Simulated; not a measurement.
The numbers below are computed, except where a source is named.
All-electron atom: Md7+ in [Rn] 5f8. Code: a radial shooting solver on a logarithmic mesh with Libxc functionals. Model: non-relativistic Kohn-Sham, LB94 model potential, spin-polarised, spherical densities, point nucleus; open shells are filled with parallel spins first (spin-orbit coupling, left out, can overturn this in heavy ions); relativity is left out, which matters for an element this heavy.

Normalised radial functions P(r) = r R(r), r in bohr:

```
   r/bohr * 6p up, o 6p down (the largest magnitude, 0.997, reaches the edge; | marks zero, & curves that meet)
0.0006685                             &
 0.001038                             &
 0.001625                             &
 0.002523                             &
 0.003917                             &
 0.006131                             |&
 0.009519                             | &
  0.01478                             |  &
  0.02313                             |    &
  0.03592                             |    &
  0.05578                             |&
   0.0873                       &     |
   0.1356                        &    |
   0.2105                             |       &
   0.3294                             |   &
   0.5115              &              |
   0.7942                             |&
    1.243                             |                          &
     1.93                             |                *o
    2.997                             |  &
    4.691                             &
```

6p up: eigenvalue -122.56 eV, 4 radial nodes at r = 0.0592, 0.161, 0.360, 0.781 bohr, <r> = 1.44 bohr, 90 % of the charge inside 2.02 bohr. 6p down: eigenvalue -119.82 eV, 4 radial nodes at r = 0.0592, 0.161, 0.359, 0.780 bohr, <r> = 1.45 bohr, 90 % of the charge inside 2.04 bohr.

Timing: the calculation behind this took 0.45 s of wall time on one thread (processor not recorded).
